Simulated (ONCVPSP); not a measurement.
# An odd input for ONCVPSP 4.0.1 (Gd)

Command:

```bash
oncvpsp.x < Gd.dat > Gd.out
```

Input:

```
# ATOM AND REFERENCE CONFIGURATION
# atsym  z   nc   nv     iexc    psfile
  Gd 64.00    9    6  -116133      upf
#
#   n    l    f
    1    0    2.00
    2    0    2.00
    2    1    6.00
    3    0    2.00
    3    1    6.00
    3    2   10.00
    4    0    2.00
    4    1    6.00
    4    2   10.00
    4    3    7.00
    5    0    2.00
    5    1    6.00
    5    2    1.00
    6    0    1.50
    6    1    0.50
#
# PSEUDOPOTENTIAL AND OPTIMIZATION
# lmax
    3
#
#   l,   rc,      ep,       ncon, nbas, qcut
    0    2.35    0.00    3    6    5.40
    1    2.90    0.00    4    9    3.80
    2    2.80    0.00    4    8    4.60
    3    0.85    0.00    4    9   20.60
#
# LOCAL POTENTIAL
# lloc, lpopt,  rc(5),   dvloc0
    4    5    0.65    0.00
#
# VANDERBILT-KLEINMAN-BYLANDER PROJECTORs
# l, nproj, debl
    0    2    1.30
    1    2    3.50
    2    3    4.00
    3    2    3.10
#
# MODEL CORE CHARGE
# icmod, fcfact, rcfact
    0    0.00    0.00
#
# LOG DERIVATIVE ANALYSIS
# epsh1, epsh2, depsh
    5.00   -3.00    0.02
#
# OUTPUT GRID
# rlmax, drl
    6.00    0.01
#
# TEST CONFIGURATIONS
# ncnf
    4
# nvcnf
#   n    l    f
    6
    4    3    7.00
    5    0    2.00
    5    1    6.00
    5    2    1.00
    6    0    2.00
    6    1    0.00
#
    6
    4    3    7.00
    5    0    2.00
    5    1    6.00
    5    2    1.00
    6    0    1.00
    6    1    0.00
#
    6
    4    3    7.00
    5    0    2.00
    5    1    6.00
    5    2    1.00
    6    0    0.00
    6    1    0.00
#
    6
    4    3    7.00
    5    0    2.00
    5    1    6.00
    5    2    2.00
    6    0    1.00
    6    1    0.00
#
```

This is an input that runs to its end, with one change: epsh1 and epsh2 swapped. The unchanged file is no sound one. Note: ghosts flagged at negative energy: s at -673.6 eV, p at -3024.3 eV; GHOST(+) flagged for p at 18.4 eV, s at 49.4 eV, d at 115.7 eV. A true bound ghost makes a file unfit for plane-wave use.

Task: How does the run end?

Result: The program refuses the input: "test_data: must have epsh2 > epsh1".

```
ONCVPSP  (Optimized Norm-Conservinng Vanderbilt PSeudopotential)
scalar-relativistic version 4.0.1

test_data: must have epsh2 > epsh1
ERROR: test_data found   1 ERROR; stopping
```
